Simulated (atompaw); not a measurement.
# Plane-wave convergence, PAW (atompaw) potential for Fm (Z = 100)

- Element: fermium
- Generator: atompaw 4.2.0.5
- Type: PAW
- Functional: PBE
- Relativity: scalar-relativistic
- Frozen core: [Xe] 4f14 5d10 5f11
- Valence charge: 11
- Reference configuration: 6s2 6p6 6d1 7s2 7p0
- Partial waves: 6s (bound): rc 1.45 bohr; 7s (bound): rc 3.00 bohr; 6p (bound): rc 2.80 bohr; 7p (bound, empty): rc 3.00 bohr; 6d (bound): rc 3.00 bohr; 6d channel at 0.55 Ry: rc 3.00 bohr
- Local potential: bessel scheme, radius 2.40 bohr
- Core correction: smooth core density matched at 2.90 bohr
- Augmentation charge: sinc compensation charge, radius 2.35 bohr; PAW radius 3.00 bohr; waves and projectors: custom rrkj gramschmidtortho

The pseudo-atom Hamiltonian at the reference potential is diagonalised in spherical Bessel functions j_l(qr) that vanish at 20 bohr, with q² up to the cutoff. All-electron valence levels (Ry): 6s -4.7281, 7s -0.3584, 6p -2.0726, 7p -0.0810, 6d -0.1178.

How do the lowest levels (Ry) of each channel move with the cutoff, and are there ghosts?

| cutoff (Ry) | s #1 | s #2 | p #1 | p #2 | p #3 | d #1 | d #2 | f #1 | Σ f·Δε (mRy) |
| --- | --- | --- | --- | --- | --- | --- | --- | --- | --- |
| 8 | -4.5884 | -0.3583 | -2.0623 | -0.0809 | 0.0471 | -0.1134 | 0.0518 | 0.0950 | 345.8 |
| 10 | -4.6794 | -0.3584 | -2.0716 | -0.0809 | 0.0471 | -0.1172 | 0.0514 | 0.0950 | 104.4 |
| 15 | -4.7218 | -0.3584 | -2.0724 | -0.0809 | 0.0471 | -0.1177 | 0.0514 | 0.0950 | 14.1 |
| 18 | -4.7257 | -0.3584 | -2.0726 | -0.0809 | 0.0471 | -0.1178 | 0.0514 | 0.0950 | 5.3 |
| 25 | -4.7269 | -0.3584 | -2.0726 | -0.0809 | 0.0471 | -0.1178 | 0.0514 | 0.0950 | 2.7 |
| 30 | -4.7274 | -0.3584 | -2.0726 | -0.0809 | 0.0471 | -0.1178 | 0.0514 | 0.0950 | 1.5 |
| 40 | -4.7279 | -0.3584 | -2.0726 | -0.0809 | 0.0471 | -0.1178 | 0.0514 | 0.0950 | 0.5 |
| 45 | -4.7279 | -0.3584 | -2.0726 | -0.0809 | 0.0471 | -0.1178 | 0.0514 | 0.0950 | 0.5 |
| 400 | -4.7282 | -0.3584 | -2.0726 | -0.0809 | 0.0471 | -0.1178 | 0.0514 | 0.0950 | 0.0 |

Result: no extra level below or beside the all-electron valence levels (s, p, d, f tested); 10 mRy is reached at 18 Ry and 1 mRy at 35 Ry.

The atompaw run behind this took 44 s on one thread (processor not recorded).
